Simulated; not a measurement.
A set of 12 reactions (redistribution), with CCSD(T)/CBS values in kJ/mol:

```json
{"reaction": "`BB1CN1` + `O=C=NB(Cl)Cl` → `ClB(Cl)B1CN1` + `BN=C=O`", "ΔE": "-18.0"}
{"reaction": "`[CH3][AlH][SiH2][AlH2]` + `COCS[SiH3]` → `[AlH2][O]CS[SiH3]` + `[CH3][AlH][SiH2]C`", "ΔE": "-207.3"}
{"reaction": "`[CH3][AlH][CH2]Br` + `OB[SiH3]` → `[CH3][AlH][SiH3]` + `OBCBr`", "ΔE": "-38.5"}
{"reaction": "`[SiH3][AlH][SnH3]` + `[CH3][Al]([SiH3])[Cl]` → `[SiH3][Al]([Cl])[SnH3]` + `[CH3][AlH][SiH3]`", "ΔE": "5.4"}
{"reaction": "`BO[SiH2]C#C` + `OCCO[SiH3]` → `C#C[SiH2]CO` + `BOCO[SiH3]`", "ΔE": "140.8"}
{"reaction": "`O[SiH2]C(F)F` + `O[SiH2]C#C[SiH3]` → `O[SiH2]C#C[SiH2]O` + `FC(F)[SiH3]`", "ΔE": "0.5"}
{"reaction": "`[CH3][Ge]([F])([SiH3])[Cl]` + `O[SiH]([SiH3])S` → `[CH3][GeH]([F])[Cl]` + `O[Si]([SiH3])([SiH3])S`", "ΔE": "13.3"}
{"reaction": "`F[SiH2][CH2][GeH3]` + `C=C[Si](O)(O)F` → `O[Si](O)(F)[SiH2]F` + `C=C[CH2][GeH3]`", "ΔE": "75.5"}
{"reaction": "`CCB(O)OC` + `O[SiH2]CS` → `CCB(O)S` + `COC[SiH2]O`", "ΔE": "113.8"}
{"reaction": "`[CH3][SnH2][SiH3]` + `CC[O][SbH][SiH3]` → `CC[O][SnH2][CH3]` + `[SiH3][SbH][SiH3]`", "ΔE": "-47.5"}
{"reaction": "`[SiH3][AlH][SnH3]` + `[CH3][AlH][S][SiH3]` → `[SiH3][AlH][S][SiH3]` + `[CH3][AlH][SnH3]`", "ΔE": "1.7"}
{"reaction": "`Cl[SiH2][SiH](Cl)Cl` + `F[SiH](Cl)Cl` → `F[SiH2][SiH](Cl)Cl` + `Cl[SiH](Cl)Cl`", "ΔE": "19.9"}
```

Computed with an electronic-structure code on PBE0-D4/def2-TZVP structures; ΔE is electronic, products minus reactants. CCSD(T)/CBS is the MP2 limit (def2-TZVPP, def2-QZVPP) plus CCSD(T) − MP2 in def2-TZVPP, frozen cores. This one scheme is used for every species. Functionals use def2-TZVPP. B3LYP here is the variant with VWN-RPA as its local correlation; programs differ in this. def2 core potentials past Kr. For Br, Ge, Sb, Sn outer-core shells are correlated without core-valence functions, which leaves a few kJ/mol of doubt a bond. Scalar relativity is left out up to krypton. One conformer a species, not always the lowest. Close contacts that the SMILES don't draw, and that count in the energies: S···Al 2.50 Å in `[AlH2][O]CS[SiH3]`.

**Question.** Give the mean, mean absolute and largest difference (level minus CCSD(T)/CBS, kJ/mol) for: r2SCAN-D4, PBE0-D4, B3LYP-D4, ωB97X-V, ωB97M-V, PBE, r2SCAN, HF/def2-TZVPP, MP2/def2-TZVPP, SCS-MP2/def2-TZVPP, CCSD/def2-TZVPP, CCSD(T)/def2-TZVPP, HF/CBS(def2), MP2/CBS(def2). (Estimate.)

**Answer.** The calculation gave: 
```
             level  mean  mean absolute  largest
         r2SCAN-D4  -1.3            3.2     -8.8
           PBE0-D4  -2.4            5.0    -13.8
          B3LYP-D4  -0.7            3.3     -9.9
           ωB97X-V  -0.6            2.9     -7.8
           ωB97M-V   0.2            2.2     -6.6
               PBE  -2.9            8.2    -22.0
            r2SCAN  -1.2            3.2     -8.6
     HF/def2-TZVPP   3.4            4.3     14.7
    MP2/def2-TZVPP  -0.5            2.1    -10.0
SCS-MP2/def2-TZVPP   0.2            1.4     -4.2
   CCSD/def2-TZVPP   0.8            1.4      6.0
CCSD(T)/def2-TZVPP  -0.1            1.5      4.8
      HF/CBS(def2)   3.7            4.2     16.5
     MP2/CBS(def2)  -0.5            3.3    -14.7
```

The largest T1 diagnostic in the set is 0.017, for `BN=C=O` (customary mark 0.02).

CCSD(T)/CBS is a level of theory with its own doubt, and the functionals carry their triple-zeta basis error, so these figures describe this set and don't rank the functionals.

Wall times of runs on species here (5 to 15 atoms): PBE0-D4/def2-TZVPP single point (46 runs), 0.75 to 16 s each on 2 to 4 threads, plus one NVIDIA H100 GPU for 4 of the runs; B3LYP-D4/def2-TZVPP single point (46 runs), 1.1 to 24 s each on 2 to 4 threads, plus one NVIDIA H100 GPU for 4 of the runs; CCSD(T)/def2-QZVPP single point, 7.5 s on one NVIDIA H100 GPU, with 2 threads; wB97M-V/def2-TZVPP single point (46 runs), 2.5 to 21 s each on 2 to 4 threads, plus one NVIDIA H100 GPU for 4 of the runs; PBE0-D4/def2-TZVP relaxation (46 runs), 6.5 s to 1.8 min each on 2 to 4 threads, plus one NVIDIA H100 GPU for 4 of the runs; PBE0-D4/def2-TZVP vibrational analysis (35 runs), 30 s to 4.1 min each on 2 to 4 threads, plus one NVIDIA H100 GPU for one of the runs. They ran on various AMD EPYC, Arm Neoverse and Intel Xeon processors (where recorded). Some hosts and some GPUs were shared, and the program was a development build.
